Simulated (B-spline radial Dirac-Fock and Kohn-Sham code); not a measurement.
# Muonic X-ray lines of ²⁶⁶Lr

Nucleus: ²⁶⁶Lr, uniformly charged sphere, rms radius 5.9465 fm (empirical formula).

Input of the calculation (task.json; shells as n, l, electrons):

```json
{"items": [{
  "Z": 103,
  "q": 0,
  "cfg": [[1, 0, 2], [2, 0, 2], [2, 1, 6], [3, 0, 2], [3, 1, 6], [3, 2, 10], [4, 0, 2], [4, 1, 6], [4, 2, 10], [4, 3, 14], [5, 0, 2], [5, 1, 6], [5, 2, 10], [5, 3, 14], [6, 0, 2], [6, 1, 6], [7, 0, 2], [7, 1, 1]],
  "A": 266,
  "rrms": 5.9465,
  "do": "muonic",
  "nuclei": [[266, 266.119874, 5.9465, "empirical formula", "sphere"]]
}]}
```

Launch: `python xray2_run.py task.json out`

Level of theory: the Dirac equation of a negative muon with reduced mass in the field of a spherical finite nucleus, with the Uehling potential to all orders; nuclear polarisation, deformation, hyperfine structure, self-energy, higher-order vacuum polarisation, relativistic recoil and electron screening are left out; an atomic code on a B-spline grid. For strongly deformed nuclei the low levels mix with nuclear rotations, which this model lacks.

```tsv
transition	energy (keV)	point nucleus, no QED (keV)
2p3/2 → 1s1/2	7059	28210
2p1/2 → 1s1/2	6773	26550
3p3/2 → 1s1/2	10860	32470
3d5/2 → 2p3/2	3651	4373
3d3/2 → 2p1/2	3837	5923
4f7/2 → 3d5/2	1488	1487
4f5/2 → 3d3/2	1566	1580
5g9/2 → 4f7/2	685.0	681.2
6h11/2 → 5g9/2	369.8	368.2
```

The 2p fine-structure splitting is 286.6 keV, and 2s lies 2107 keV above 2p1/2.
